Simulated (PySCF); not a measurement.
## ³³S chemical shifts

PySCF calculation with NMR shieldings at PBE0/pcSseg-1/GIAO and GFN2-xTB structure; one computed conformer, averaged over atoms made equivalent by symmetry, fast rotation or ring inversion, non-relativistic Hamiltonian, gas phase.

Shieldings were converted by a linear fit to measured shifts: ³³S (scatter 33.3 ppm rms vs sulfate, solution or neat liquid). A few per cent of atoms miss by over 2 rms, more outside the fitted compound classes.

Task: Give the ³³S shifts of `CSc1ccc(S[SiH3])o1`, `[SiH3]O[SiH2][SiH2]S[SiH3]`, `Cc1cc([SH]=O)sc1[SiH3]`, `C#CC(=S)S[SiH2]OCC`, `C#C[C@@H]1CS[Si@@H](OC)S1`, `CS/C(=C/F)[C@H](C)C(F)F`.

Result: 
```json
{"compound": "[CH3:1][S:2][c:3]1[cH:4][cH:5][c:6]([S:7][SiH3:8])[o:9]1", "environment": "S2: sulfide sulfur", "δ (ppm)": "-305"}
{"compound": "[CH3:1][S:2][c:3]1[cH:4][cH:5][c:6]([S:7][SiH3:8])[o:9]1", "environment": "S7: sulfur bonded to C, Si", "δ (ppm)": "-426"}
{"compound": "[SiH3]O[SiH2][SiH2]S[SiH3]", "environment": "sulfur bonded to 2 Si", "δ (ppm)": "-659"}
{"compound": "[CH3:1][c:2]1[cH:3][c:4]([SH:5]=[O:6])[s:7][c:8]1[SiH3:9]", "environment": "S5: sulfur bonded to C, O, H", "δ (ppm)": "-20"}
{"compound": "[CH3:1][c:2]1[cH:3][c:4]([SH:5]=[O:6])[s:7][c:8]1[SiH3:9]", "environment": "S7: aromatic ring sulfur", "δ (ppm)": "-86"}
{"compound": "[CH:1]#[C:2][C:3](=[S:4])[S:5][SiH2:6][O:7][CH2:8][CH3:9]", "environment": "S4: thione sulfur", "δ (ppm)": "510"}
{"compound": "[CH:1]#[C:2][C:3](=[S:4])[S:5][SiH2:6][O:7][CH2:8][CH3:9]", "environment": "S5: sulfur bonded to C, Si", "δ (ppm)": "-48"}
{"compound": "[CH:1]#[C:2][C@@H:3]1[CH2:4][S:5][Si@@H:6]([O:7][CH3:8])[S:9]1", "environment": "S9: sulfur bonded to C, Si, in a 5-membered ring", "δ (ppm)": "-330"}
{"compound": "[CH:1]#[C:2][C@@H:3]1[CH2:4][S:5][Si@@H:6]([O:7][CH3:8])[S:9]1", "environment": "S5: sulfur bonded to C, Si, in a 5-membered ring", "δ (ppm)": "-421"}
{"compound": "CS/C(=C/F)[C@H](C)C(F)F", "environment": "sulfide sulfur", "δ (ppm)": "-327"}
```

Run times: 6 timed runs behind this (PBE0/pcSseg-1 NMR shielding; inputs of 16 to 19 atoms) took 45 to 88 s of wall time each (median 50 s), on one thread of Arm Neoverse V1 or Arm Neoverse V2. The hosts were shared with other jobs, which can slow a run.
